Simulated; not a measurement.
Charge is removed step by step from the 3p3/2 level of Lv, starting from [Ne] 3s2 3p(1/2: 2, 3/2: 4) 3d10 4s2 4p6 4d10 4f14 5s2 5p6 5d10 5f14 6s2 6p6 6d10 7s2 7p4. Calculated with a radial shooting solver on a logarithmic mesh with Libxc functionals: Dirac Kohn-Sham, PBE, spin-unpolarised, spherical densities, point nucleus; open shells fill j = l - 1/2 first. At the starting occupation the eigenvalue is -8060.5 eV. Estimate the energy to remove one whole electron from this level, the eigenvalue at the end, and how far E(n) bends from a straight line.

Answer. Delta-SCF 8118.6 eV; final eigenvalue -8177.2 eV; the deviation from the straight line is -14.594 eV at 0.5 electron removed, the largest on the grid computed. Slater's transition state (half an electron removed) gives 8118.5 eV. Integrating minus the eigenvalue over the occupation (Janak's theorem) gives 8118.6 eV. The mean slope of the eigenvalue, de/dn, is 117 eV per electron.

Time and hardware: 5 timed runs behind this needed 0.18 to 0.21 s of wall time each (median 0.18 s), on one thread (processor not recorded).
